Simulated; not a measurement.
CH$_{6}$F$_{2}$O$_{4}$W (`C[O][W]([OH])([OH])([OH])([F])[F]`), 14 atoms. Total charge 0; spin multiplicity 1. Correlated methods include outer-core shells of W, which these sets cover unevenly. W takes the def2 core potential. All runs use 2 threads of an AMD EPYC 7R13 on a shared host and a share of an NVIDIA H100 80 GB. Correlated methods freeze the cores.

Give the basis size and wall time and peak host memory of each of these runs. RKS B97M-V/def2-TZVPP energy; RKS PBE0-D4/def2-TZVP relaxation (14 steps); RHF-MP2/def2-TZVPP energy; RHF-CCSD(T)/def2-SVP energy; RKS LC-ωPBE/def2-TZVPP energy; RKS ωB97X-V/def2-TZVPP energy; RKS ωB97M-V/def2-TZVPP energy and forces; RHF-MP2/def2-QZVPP energy. (Best estimate.)

Computed: Other jobs shared the machine, so times are rough.

```tsv
level	job	functions	wall time	peak host memory (GiB)
RKS B97M-V/def2-TZVPP	energy	357	2.8 s	1
RKS LC-ωPBE/def2-TZVPP	energy	357	3.5 s	0.93
RKS ωB97X-V/def2-TZVPP	energy	357	3.8 s	1
RKS ωB97M-V/def2-TZVPP	energy and forces	357	4.1 s	1
RHF-CCSD(T)/def2-SVP	energy	160	7 s	0.93
RHF-MP2/def2-QZVPP	energy	660	7 s	1.3
RHF-MP2/def2-TZVPP	energy	357	13 s	0.93
RKS PBE0-D4/def2-TZVP	relaxation (14 steps)	293	26 s	0.95
```

LC-ωPBE has ω = 0.4 bohr⁻¹.
